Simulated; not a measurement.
Values are calculated unless marked as measured or tabulated.
Ionisation of Fr, [Rn] 7s1, to Fr+, [Rn], under several functionals. Scalar-relativistic Kohn-Sham, spin-polarised, spherical densities, point nucleus; open shells are filled with parallel spins first (spin-orbit coupling, left out, can overturn this in heavy ions); a radial shooting solver on a logarithmic mesh with Libxc functionals.

functional	E(Fr) (hartree)	Exc (hartree)	IE (eV)	-e(HOMO) (eV)	<r> HOMO (bohr)	IE error (eV)
XLYP	-24260.9787	-430.2111	4.163	2.257	5.430	+0.090
BP86	-24261.1608	-430.4148	4.238	2.509	5.354	+0.166
HCTH/407	-24271.6911	-441.4227	4.023	2.286	5.465	-0.050
B86b exchange with PBE correlation	-24260.1906	-429.4527	4.161	2.374	5.431	+0.088
BLYP	-24259.7666	-429.0045	4.124	2.246	5.418	+0.051

NIST Atomic Spectra Database: 4.073 eV (measured). Closest: HCTH/407. The Delta-SCF values span 0.22 eV, the total energies 11.92 hartree. The highest occupied level is 7s.

Run times: 10 timed runs behind this took 0.39 to 0.77 s of wall time each (median 0.43 s), on one thread (processor not recorded).
